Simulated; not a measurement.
Task: All-electron atom: Bk XLIX in [Kr] 4d10 4f3. All-electron calculation, scalar-relativistic Kohn-Sham, BLYP, spin-polarised, spherical densities, finite nucleus; open shells are filled with parallel spins first (spin-orbit coupling, left out, can overturn this in heavy ions); Fermi nuclear charge, rms radius 5.82 fm (estimated from 0.836 A^(1/3) + 0.57 fm). Program: a radial shooting solver on a logarithmic mesh with Libxc functionals. Some entries of the table are withheld. Estimate them.

orbital  occ.  eigenvalue (eV)  r(max) (bohr)
1s down     1        -134286.0       0.007360
1s up       1        -134286.0       0.007360
2s up       1        -27422.36        0.04444
2s down     1        -27422.14        0.04444
2p up       3        -22756.10        0.03857
2p down     3        -22755.89        0.03857
3s up       1        -8656.370         0.1260
3s down     1        -8650.696         0.1259
3p up       3        -7371.215         0.1299
3p down     3        -7365.085         0.1299
3d up       5        -6355.828         0.1064
3d down     5        -6351.068         0.1064
4s up       1        -3692.534         0.2727
4s down     1        -3684.669         0.2728
4p up       3        -3242.203         0.2907
4p down     3        -3235.050         0.2908
4d up       5              (1)         0.2881
4d down     5              (2)         0.2882
4f up       3              (3)         0.2384
4f down     0              (4)         0.2386
5s up       0        -2014.962         0.5055
5s down     0        -2011.222         0.5060
5p up       0        -1824.516            (5)
5p down     0        -1821.287            (6)

Result: 
(1) 4d up eigenvalue (eV): -2843.802
(2) 4d down eigenvalue (eV): -2836.622
(3) 4f up eigenvalue (eV): -2476.081
(4) 4f down eigenvalue (eV): -2467.325
(5) 5p up r(max) (bohr): 0.5419
(6) 5p down r(max) (bohr): 0.5425

Cost: the run behind this took 0.23 s on one thread (processor not recorded).
